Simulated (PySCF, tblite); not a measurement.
Isomers of [C7H11NP]+ (charge +1). Computed with GFN2-xTB (tblite): harmonic, unscaled wavenumbers at the GFN2-xTB geometry, gas phase. Against measured fundamentals such values can be off by several per cent, at times by over 20. Modes of hydrogen on phosphorus can be 10 to 20 % off. One conformer each.

Electronic energies: PBE0/pcSseg-1 single points on the GFN2-xTB geometries (PySCF, gas phase).

```csv
SMILES,"electronic energy, lowest = 0 (kJ/mol)"
Cc1ccc([PH2+]N)cc1,18.8
C[PH+](C)c1ccccn1,0.0
CC1=C[P@H+](CC#N)CC1,117.6
```

Task: How do GFN2-xTB zero-point energies change the relative energies?

Result: 
```csv
SMILES,ZPE (kJ/mol),of it from modes above 1550 cm⁻¹,electronic (kJ/mol),"with ZPE, lowest = 0 (kJ/mol)",lowest mode (cm⁻¹),rings
C[PH+](C)c1ccccn1,415.6,205.3,0.0,0.0,36,1
Cc1ccc([PH2+]N)cc1,414.9,216.4,18.8,18.1,19i,1
CC1=C[P@H+](CC#N)CC1,416.7,217.6,117.6,118.7,46,1
```

The zero-point energies span 1.8 kJ/mol, from `Cc1ccc([PH2+]N)cc1` to `CC1=C[P@H+](CC#N)CC1`. Slightly imaginary modes are left out of the zero-point energy: `Cc1ccc([PH2+]N)cc1` 19.3i cm⁻¹. The order is unchanged.

Task: And how do the electronic energies of GFN2-xTB itself compare?

Result: `C[PH+](C)c1ccccn1` 4.5; `Cc1ccc([PH2+]N)cc1` 0.0; `CC1=C[P@H+](CC#N)CC1` 143.7 kJ/mol, lowest = 0. Against the energies above, taken from the same isomer `C[PH+](C)c1ccccn1`, the largest difference is 23.3 kJ/mol.

Wall times with 20 atoms in the input, where recorded: PBE0/pcSseg-1 NMR shielding in PySCF (3 runs), 50 s to 2 min each. They ran on one thread of Arm Neoverse V1 (where recorded). Each time covers all that its run computed. Some hosts were shared with other jobs.
